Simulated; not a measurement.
```yaml
crystal:
  periodic: [false, false, false]
  atoms:
    - {symbol: C, position_ang: [-0.426014, -0.887596, 0.803718]}
    - {symbol: Si, position_ang: [0.477488, 0.026140, -0.502830]}
    - {symbol: F, position_ang: [2.043240, -0.047591, -0.279431]}
    - {symbol: Cl, position_ang: [0.058982, -0.657193, -2.363688]}
    - {symbol: C, position_ang: [0.042417, 1.819642, -0.473438]}
    - {symbol: N, position_ang: [-0.268925, 2.926751, -0.420912]}
    - {symbol: H, position_ang: [-0.173418, -0.485612, 1.787678]}
    - {symbol: H, position_ang: [-1.503686, -0.793936, 0.654476]}
    - {symbol: H, position_ang: [-0.161585, -1.946905, 0.777327]}
basis:
  gaussian: {orbitals: def2-TZVPD, final_grid: {core_spheres: 1, valence_spheres: 1, degree: 5}}
hamiltonian: {xc: {name: wB97M-V}}
```

```sh
$ dft run in.yaml --threads 2 --pin off --events-out ev --progress --plain --max-ram 32768MiB --backend cpu
```

Shortened log:

```
Functional definition: wB97M-V
  name "wB97M-V"
  cite "Mardirossian & Head-Gordon, J. Chem. Phys. 144, 214110 (2016) doi:10.1063/1.4952647"
  cite "Becke, J. Chem. Phys. 107, 8554 (1997) doi:10.1063/1.475007"
  cite "Vydrov & Van Voorhis, J. Chem. Phys. 133, 244103 (2010) doi:10.1063/1.3521275"
  # Of w^i u^j: cxij and so on, Table III.
  parameter omega = 0.3/bohr
  parameter cx = 0.15
  parameter cx01 = 1.007
  parameter cx10 = 0.259
  parameter css00 = 0.443
  parameter css04 = -1.437
  parameter css10 = -4.535
  parameter css20 = -3.390
  parameter css43 = 4.278
  parameter cos00 = 1.000
  parameter cos10 = 1.358
  parameter cos20 = 2.924
  parameter cos21 = -8.812
  parameter cos60 = -1.390
  parameter cos61 = 9.142
  parameter b = 6.0
  parameter c = 0.01
  gx(w, u) = 1 - cx + cx01*u + cx10*w
  gss(w, u) = css00 + css04*u^4 + css10*w + css20*w^2 + css43*w^4*u^3
  gos(w, u) = cos00 + cos10*w + (cos20 + cos21*u)*w^2 + (cos60 + cos61*u)*w^6
  exchange = spin_sum(e_x_unif_sr(omega)*gx(b97_w, b97_u_x)) + cx*exact_x_sr(omega) + exact_x_lr(omega)
  correlation = spin_sum(e_c_pw_mod_same_spin*gss(b97_w, b97_u_same))
      + integral(e_c_pw_mod_opposite_spin*gos(b97_w_opposite, b97_u_opposite)) + vv10(b, c)
1441 factors; their error is unknown
415 factors; integrals over basis functions are off by at most 3.6e-5 eV
mean field evaluation 1: about -26727.7714 eV, gradient 5.7e1 eV
mean field evaluation 2: about -26727.1789 eV, gradient 6.2e1 eV
mean field evaluation 4: about -26733.9039 eV, gradient 3.0e0 eV
mean field evaluation 8: about -26714.0563 eV, gradient 1.6e1 eV
mean field evaluation 16: about -26714.4603 eV, gradient 1.3e-3 eV
mean field -26714.46029126 eV, -981.7383079924 hartree, gradient 5.3e-5 eV, S^2 0.000000; 0 other end points of the search recorded, 0 dependent functions left out
reference -26714.46043484 eV, -981.7383132688 hartree; 31, 31 occupied and 236, 236 virtual orbitals, 1441 factors
Total energy: -26714.46043484 eV, -981.7383132688 hartree
```

In this input the integration grid is far too coarse. The run converged. The result belongs to that input, not to the molecule as meant.
